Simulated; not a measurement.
Computed with an electronic-structure code on PBE0-D4/def2-TZVP structures; ΔE is electronic, products minus reactants. CBS: MP2 limit from def2 TZ/QZ plus the TZ coupled-cluster correction, frozen cores. This one scheme is used for every species. DFT in def2-TZVPP. One conformer a species, not always the lowest.

Consider the ligand exchange at a B–O bond: `CCOBCl` + NH₃ → `NBCl` + `CCO`.

| level | ΔE (kcal/mol) | difference from CCSD(T)/CBS |
| --- | --- | --- |
| PBE-D4 | 2.0 | -1.1 |
| B97M-V | 3.7 | 0.6 |
| CAM-B3LYP-D4 | 2.8 | -0.3 |
| PBE-QIDH | 2.2 | -0.9 |
| BLYP | 2.4 | -0.7 |
| r2SCANh | 2.3 | -0.8 |
| CAM-B3LYP | 2.3 | -0.8 |
| HF/def2-TZVPP | 2.8 | -0.3 |
| MP2/def2-TZVPP | 3.2 | 0.1 |
| HF/def2-QZVPP | 3.0 | -0.1 |
| CCSD(T)/CBS | 3.1 | 0 |

Largest T1 diagnostic among the species: 0.012.

Leaving LDA and LC-ωPBE aside and taking each functional with its dispersion term where it has one, the values, not all of them listed here, spread over 1.9 kcal/mol, from HSE06-D4 to B97M-V.

CCSD(T)/CBS has its own doubt, a few kJ/mol and more with outer-core shells, so smaller differences from it don't rank the levels.

Wall-clock times of runs on species here (4 to 11 atoms): LC-wPBE/def2-TZVPP single point (2 runs), 0.75 to 1.3 s each; PBE0-D4/def2-TZVP vibrational analysis (4 runs), 7.5 to 80 s each. They ran on 2 to 4 threads of AMD EPYC 7R13 or Intel Xeon Platinum 8581C (where recorded). Some hosts were shared, and the program was a development build.
